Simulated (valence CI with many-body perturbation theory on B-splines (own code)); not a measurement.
A CI+MBPT run for Lv⁷⁵⁺

Computed by valence CI with perturbative core correlation (CI+MBPT): five valence electrons over a frozen Dirac-Fock core [Kr], a basis of 7 s, 7 p, 8 d, 6 f, 4 g, 1 h functions for each j, with the one-electron correlation potential Σ1 (screened to all orders), the two-electron term Σ2, the three-electron term Σ3, Breit, model QED; selected single and double excitations, second order for the rest (own B-spline code, finite nucleus).

Command, and the settings that its task file holds:

```sh
python run_cv.py task.json out
```

```
atom Lv  Z=116  mass_number=293  rms_radius_fm=6.1226
core [Kr]
valence 4d5
avg = 1
basis = M
breit = 1
cap = 40000
capref = 1200
cscale = 1
de = 0.0
dress = 0
eps = 2e-08
h = 0.27
hh = 1
l2 = 3
lcore = 6
maxit = 60
n2 = 5
natural = 1
nlev = 45
nno = [4, 4, 5, 4, 3, 1]
nroot = 26
nsp = [3, 3, 3, 2, 1, 0]
pt2 = 1
qed = 1
rpa = 1
s1 = 1
s2 = 1
s3 = 1
screen = 1
tol = 2e-05
```

Task: Roughly how long does this run take on one core of Arm Neoverse V2, and how much memory?

Result: 110 s on 1 thread of Arm Neoverse V2 (shared host), peak memory 1.3 GiB.

Log. The first blocks belong to the next ion, which gives the ionisation energy. Fields: 2J, parity (1 odd), roots, reference size, generating configurations, candidates as configurations/state functions, variational space P, stored matrix elements, Davidson steps; e2 is the range of second-order energies in hartree. The first line gives the box (bohr), its intervals, the orbitals and the steps of their self-consistent field. Window is the range of levels sought, series limit the energy at which the first omitted orbital would enter, core excitation an estimate of the first excitation out of the core, left out the lowest levels not solved, and shifts from estimates the range by which levels moved from their first estimate, all in cm⁻¹.

```
rmax 2.0 intervals 55 orbitals 59 references ['4d5', '4d4 4f', '4d3 4f2', '4d4 5s', '4d2 4f3'] scf 3 t 0.9
2J=0 par=0 roots 2 ref 26 generators 3 cand 4063/7974 P 1369/2549 nnz 1.2e+06 it 4
2J=0 par=0 roots 2 ref 26 generators 8 cand 6612/16650 P 1891/3745 nnz 2.3e+06 it 4
   second order: generators 11 cand 9080/23295 e2 -0.00003 -0.00001
reference levels 1532, estimated 25, window 2172158 1/cm; series limit 28666246, core excitation 2715197
2J=5 par=0 roots 4 ref 183 generators 7 cand 11345/370341 P 656/7999 nnz 1.5e+07 it 5
2J=5 par=0 roots 4 ref 183 generators 12 cand 12534/424270 P 1895/25082 nnz 1.3e+08 it 6
   second order: generators 14 cand 11295/407187 e2 -0.00061 -0.00018
2J=7 par=0 roots 3 ref 192 generators 4 cand 9717/362042 P 500/7976 nnz 1.6e+07 it 4
2J=7 par=0 roots 3 ref 192 generators 8 cand 12636/472929 P 1515/23909 nnz 1.2e+08 it 6
   second order: generators 10 cand 11621/456996 e2 -0.00075 -0.00037
2J=11 par=0 roots 2 ref 150 generators 3 cand 7827/295573 P 637/7971 nnz 1.6e+07 it 4
2J=11 par=0 roots 2 ref 150 generators 7 cand 12222/418451 P 1847/24144 nnz 1.2e+08 it 5
   second order: generators 10 cand 11012/402278 e2 -0.00023 -0.00017
2J=3 par=0 roots 3 ref 141 generators 6 cand 11309/290566 P 721/8000 nnz 1.5e+07 it 4
2J=3 par=0 roots 3 ref 141 generators 9 cand 12439/319573 P 2135/25407 nnz 1.2e+08 it 5
   second order: generators 11 cand 11025/302166 e2 -0.00024 -0.00013
2J=9 par=0 roots 2 ref 181 generators 4 cand 9607/356880 P 511/7962 nnz 1.6e+07 it 4
2J=9 par=0 roots 2 ref 181 generators 7 cand 12527/467391 P 1486/23843 nnz 1.2e+08 it 5
   second order: generators 10 cand 11552/451510 e2 -0.00053 -0.00036
2J=1 par=0 roots 2 ref 77 generators 4 cand 9417/132045 P 1159/7999 nnz 1.4e+07 it 4
2J=1 par=0 roots 2 ref 77 generators 8 cand 11862/168825 P 2435/17310 nnz 5.1e+07 it 5
   second order: generators 10 cand 10586/159514 e2 -0.00010 -0.00010
left out: unestimated 3166789, estimated 3004238, shifts from estimates -394 to 20
operators 2.4
```

The Davidson iterations converged.

The last digits are not significant, and no measured levels were compared; by estimate large intervals hold to a few tenths of a per cent, small ones and those within an open d or f shell to about a per cent. The list stops below the first excitations out of the core. Only levels of the ground parity were solved; by the run's estimate the other parity begins above the list, which can be wrong where configurations are misplaced. The start configuration was taken from a lighter ion of the sequence.

| Property | Result |
| --- | --- |
| Valence energy | -1149.47 hartree |
| Ionisation energy | 5890.4 eV |
| Reference configurations for the orbitals | 4d5, 4d4 4f, 4d3 4f2, 4d4 5s, 4d2 4f3 |
| Radial orbitals | 59 |
| Box radius | 1.965 bohr |
| Largest variational space | 25407 |
| Lowest levels | (4d3/2^4 4d5/2) J=5/2 0, (4d3/2^3 4d5/2^2) J=5/2 [a] 1427500, (4d3/2^3 4d5/2^2) J=7/2 [a] 1491600, (4d3/2^3 4d5/2^2) J=11/2 1502700, (4d3/2^3 4d5/2^2) J=3/2 [a] 1504300, (4d3/2^3 4d5/2^2) J=9/2 1536000, (4d3/2^3 4d5/2^2) J=5/2 [b] 1561200, (4d3/2^3 4d5/2^2) J=7/2 [b] 1583100, (4d3/2^3 4d5/2^2) J=1/2 1594800, (4d3/2^3 4d5/2^2) J=3/2 [b] 1701500 cm⁻¹ |

Levels are named by their leading jj configuration (3d3/2^4 stands for four electrons in 3d with j = 3/2), which in mixed levels can hold well under half, so a name can repeat and another be missing. Letters in brackets count levels of one name in rising energy.
